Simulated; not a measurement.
Reactions of `CC=CC[SiH3]`.

Isolated molecules relaxed with PBE0-D4/def2-TZVP; ΔE leaves out vibrations. CBS: MP2 limit from def2 TZ/QZ plus the TZ coupled-cluster correction, frozen cores. This one scheme is used for every species. Double bonds are as drawn, so ΔE can hold a change between cis and trans. Each species was taken in one conformer, which may not be the lowest.

Q: Order these by ΔE at CCSD(T)/CBS, lowest first. (Best estimate.)
A. `C/C=C\C[SiH3]` + H–F → `C/C=C/CF` + SiH₄
B. `C/C=C\C[SiH3]` + `O[SiH2]S` → `O[SiH2]SC[SiH3]` + `C=CC`
C. `C/C=C\C[SiH3]` + `O=CO` → `O=COC[SiH3]` + `C=CC`
D. `C/C=C\C[SiH3]` → `C[Si]1(C)CC1`
E. `C/C=C\C[SiH3]` + HCl → `[SiH3]C/C=C/Cl` + CH₄
F. `C/C=C\C[SiH3]` → `C[SiH]1CCC1`
G. `C/C=C\C[SiH3]` + `FC1(S)CO1` → `CSC1(F)CO1` + `C=CC[SiH3]`
H. `C/C=C\C[SiH3]` + HCl → `C/C=C/CCl` + SiH₄

A: F (-57.2 kJ/mol), D (-38.2 kJ/mol), G (+4.6 kJ/mol), E (+16.8 kJ/mol), B (+25.7 kJ/mol), H (+51.8 kJ/mol), C (+63.8 kJ/mol), A (+81.9 kJ/mol).

Largest T1 diagnostic: 0.016, for `O=CO`.

Wall times of runs on species here: PBE0-D4/def2-TZVP vibrational analysis (13 runs), 1.2 s to 5.1 min each. They ran on 2 to 4 threads of various AMD EPYC and Arm Neoverse processors (where recorded). Some shared hosts; development build.
